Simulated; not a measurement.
Reactions of `C=C(S)C[SeH]`.

Computed with an electronic-structure code on PBE0-D4/def2-TZVP structures; ΔE is electronic, products minus reactants. CCSD(T)/CBS is the MP2 limit (def2-TZVPP, def2-QZVPP) plus CCSD(T) − MP2 in def2-TZVPP, frozen cores. This one scheme is used for every species. DFT in def2-TZVPP. For Ga, Se outer-core shells are correlated without core-valence functions, which leaves a few kJ/mol of doubt a bond. Scalar relativity is left out up to krypton. Each species was taken in one conformer, which may not be the lowest. Close contacts that the SMILES don't draw, and that count in the energies: Ga···S 2.69 Å in `C=C(S)[CH2][GaH2]`.

| reaction | PBE-D4 (kJ/mol) | CCSD/CBS(def2) (kJ/mol) | ωB97M-V (kJ/mol) |
| --- | --- | --- | --- |
| `C=C(S)C[SeH]` + H₂ → `C=CS` + `C[SeH]` | -37 | -48 | -46 |
| `C=C(S)C[SeH]` + H–F → `C=C(F)S` + `C[SeH]` | 46 | 59 | 43 |
| `C=C(S)C[SeH]` + `C=N` → `C=NC[SeH]` + `C=CS` | 26 | 30 | 29 |
| `C=C(S)C[SeH]` + `N=CO` → `N=COC[SeH]` + `C=CS` | 76 | 77 | 75 |
| `C=C(S)C[SeH]` + `[GaH2][CH]1CO1` → `[SeH]C1CO1` + `C=C(S)[CH2][GaH2]` | -26 | -18 | -23 |

**Question.** Give the CCSD(T)/CBS values in the same order. (Best estimate.)

**Answer.** The program gave: -40, 64, 32, 79, -20 kJ/mol.

Largest T1 diagnostic: 0.014, for `N=CO`.

Wall times of runs on species here (2 to 12 atoms): PBE0-D4/def2-TZVPP single point (13 runs), 0.05 to 8.5 s each; CCSD(T)/def2-TZVPP single point (13 runs), 0.1 s to 10 min each. They ran on 2 to 4 threads of various AMD EPYC, Arm Neoverse and Intel Xeon processors (where recorded). Some hosts were shared with other jobs. The program was a development build.
